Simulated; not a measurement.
The actinium ion Ac+ inside a hard spherical wall (all orbitals vanish at R), configuration held at [Rn] 7s2 and not refilled when levels cross. All-electron calculation, scalar-relativistic Kohn-Sham, LDA (Slater exchange, VWN5 correlation), spin-polarised, spherical densities, point nucleus. Program: a radial shooting solver on a logarithmic mesh with Libxc functionals. Eigenvalues in eV for spin up, with the zero of energy where the potential of the charges vanishes at infinity; a dash marks a level that is unbound or too diffuse for the functional's potential to be trusted. A positive occupied level is held by the wall or, in an anion where self-interaction has pushed it up, behind a barrier. The pressure on the wall is -dE/dV.

R (bohr) = free: E (hartree) -25690.6547; kinetic (hartree) 29843.106; e(5d) -87.380; e(6s) -47.943; e(6p) -27.199; e(7s) -9.472; e(6d, empty) -8.396; e(7p, empty) -5.653; pressure (GPa) 0
R (bohr) = 20: E (hartree) -25690.6547; kinetic (hartree) 29843.106; e(5d) -87.380; e(6s) -47.943; e(6p) -27.199; e(7s) -9.472; e(6d, empty) -8.396; e(7p, empty) -5.653; pressure (GPa) < 0.0001
R (bohr) = 15: E (hartree) -25690.6547; kinetic (hartree) 29843.106; e(5d) -87.380; e(6s) -47.943; e(6p) -27.199; e(7s) -9.472; e(6d, empty) -8.395; e(7p, empty) -5.653; pressure (GPa) < 0.0001
R (bohr) = 12: E (hartree) -25690.6547; kinetic (hartree) 29843.107; e(5d) -87.377; e(6s) -47.940; e(6p) -27.196; e(7s) -9.469; e(6d, empty) -8.393; e(7p, empty) -5.638; pressure (GPa) 0.000877
R (bohr) = 10: E (hartree) -25690.6541; kinetic (hartree) 29843.115; e(5d) -87.344; e(6s) -47.909; e(6p) -27.166; e(7s) -9.442; e(6d, empty) -8.366; e(7p, empty) -5.537; pressure (GPa) 0.0196
R (bohr) = 8: E (hartree) -25690.6463; kinetic (hartree) 29843.188; e(5d) -87.083; e(6s) -47.661; e(6p) -26.931; e(7s) -9.193; e(6d, empty) -8.150; e(7p, empty) -4.911; pressure (GPa) 0.383
R (bohr) = 7: E (hartree) -25690.6263; kinetic (hartree) 29843.333; e(5d) -86.655; e(6s) -47.258; e(6p) -26.554; e(7s) -8.698; e(6d, empty) -7.770; e(7p, empty) -3.874; pressure (GPa) 1.62
R (bohr) = 5: E (hartree) -25690.3527; kinetic (hartree) 29844.774; e(5d) -83.852; e(6s) -44.760; e(6p) -24.258; e(7s) -3.826; e(6d, empty) -4.768; e(7p, empty) 4.493; pressure (GPa) 34.4
R (bohr) = 4: E (hartree) -25689.5555; kinetic (hartree) 29848.475; e(5d) -79.003; e(6s) -40.777; e(6p) -20.360; e(7s) 7.288; e(6d, empty) 1.288; e(7p, empty) 20.744; pressure (GPa) 223
R (bohr) = 3: E (hartree) -25685.6430; kinetic (hartree) 29864.443; e(5d) -65.005; e(6s) -28.914; e(6p) -6.457; e(7s) 48.567; e(6d, empty) 22.963; e(7p, empty) 73.408; pressure (GPa) 2170
R (bohr) = 2.5: E (hartree) -25678.5465; kinetic (hartree) 29890.458; e(5d) -49.620; e(6s) -12.493; e(6p) 14.824; e(7s) 107.42; e(6d, empty) 54.449; e(7p, empty) 143.11; pressure (GPa) 8500

Run times: 11 timed runs behind this needed 0.33 to 0.4 s of wall time each (median 0.37 s), on one thread (processor not recorded).
